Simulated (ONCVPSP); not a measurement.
Scattering properties, ONCV potential for Tm (Z = 69)

* Element: thulium (Tm)
* Generator: ONCVPSP 4.0.1
* Type: optimised norm-conserving Vanderbilt (ONCV)
* Functional: PBE
* Relativity: scalar-relativistic
* Frozen core: [Kr] 4d10 5s2
* Valence charge: 21
* Reference configuration: 4f12 5p6 5d1 6s2
* Partial waves: 6s: rc 3.05 bohr, ncon 4, nbas 8, qcut 2 1/bohr, 1 projector; 5p: rc 2.30 bohr, ncon 4, nbas 8, qcut 7.1 1/bohr, 2 projectors, debl 0.3 Ha; 5d: rc 3.35 bohr, ncon 3, nbas 7, qcut 5.4 1/bohr, 2 projectors, debl 5.25 Ha; 4f: rc 0.90 bohr, ncon 4, nbas 9, qcut 22.1 1/bohr, 2 projectors, debl 3.4 Ha
* Local potential: polynomial inside 0.90 bohr (lpopt 5, dvloc0 6 Ha)
* Core correction: none

In the p channel the program set the typed energies aside and used -1.117, 0.250 Ha.

The phase is arctan(r·R′/R) of the radial function R(r), unwrapped; energies in Ha, scanned from -3 to 5 Ha. A pole is an energy at which the radial function vanishes at the test radius. The pseudo phase is shifted by a multiple of π to meet the all-electron one at the reference energy, and phase errors are pseudo minus all-electron; the curves can meet again beyond the range given. Levels narrower than the energy grid can be missing from the lists of poles. n/a: not evaluated, since a narrow level or a reset projector energy made the automatic matching unsafe.

Problem. For each channel, where are the poles, and over which energies does the pseudopotential scatter like the atom?

Solution.

```tsv
channel	radius (bohr)	reference energy (Ha)	poles, all-electron	poles, pseudo	unbroken range about the reference energy with phases within 0.05 rad	phase error 1 Ha above the reference energy (rad)
s	3.09	-0.17	-2.11, 0.75, 4.13	0.68, 3.10	n/a	n/a
p	2.33	-1.12	-0.89, 3.61	-0.89, 3.31, 4.42	below 3.5	-0.000
d	3.40	-0.07	0.11, 1.90, 4.87	0.15, 4.65	-0.1 to 0.1	+2.194
f	0.91	-0.35	1.88	1.88	the whole range	+0.000
```

Note: ghosts flagged at negative energy: s at -368.1 eV, s at -46.6 eV; GHOST(+) flagged for p at 110.3 eV, d at 137.8 eV, d at 168.6 eV. A true bound ghost makes a file unfit for plane-wave use.

Phases in the p channel:

| E (Ha) | all-electron | pseudo |
| --- | --- | --- |
| -2.98 | 1.318 | 1.318 |
| -2.76 | 1.299 | 1.298 |
| -2.54 | 1.274 | 1.274 |
| -2.32 | 1.240 | 1.240 |
| -2.10 | 1.191 | 1.191 |
| -1.88 | 1.108 | 1.108 |
| -1.66 | 0.932 | 0.931 |
| -1.44 | 0.328 | 0.328 |
| -1.22 | -1.034 | -1.034 |
| -1.00 | -1.478 | -1.478 |
| -0.78 | -1.637 | -1.637 |
| -0.56 | -1.732 | -1.732 |
| -0.34 | -1.810 | -1.810 |
| -0.12 | -1.893 | -1.893 |
| 0.10 | -1.996 | -1.996 |
| 0.32 | -2.149 | -2.149 |
| 0.54 | -2.407 | -2.407 |
| 0.76 | -2.870 | -2.871 |
| 0.98 | -3.495 | -3.498 |
| 1.20 | -3.958 | -3.961 |
| 1.42 | -4.213 | -4.216 |
| 1.64 | -4.359 | -4.362 |
| 1.86 | -4.451 | -4.454 |
| 2.08 | -4.514 | -4.519 |
| 2.30 | -4.561 | -4.566 |
| 2.52 | -4.598 | -4.604 |
| 2.74 | -4.627 | -4.636 |
| 2.96 | -4.652 | -4.665 |
| 3.18 | -4.675 | -4.694 |
| 3.40 | -4.694 | -4.728 |
| 3.62 | -4.713 | -4.789 |
| 3.84 | -4.731 | -5.615 |
| 4.06 | -4.749 | -7.760 |
| 4.28 | -4.767 | -7.832 |
| 4.50 | -4.787 | -7.864 |
| 4.72 | -4.808 | -7.889 |
| 4.94 | -4.833 | -7.911 |

The ONCVPSP run behind this took 7.4 s (wall time) on one thread (processor not recorded).
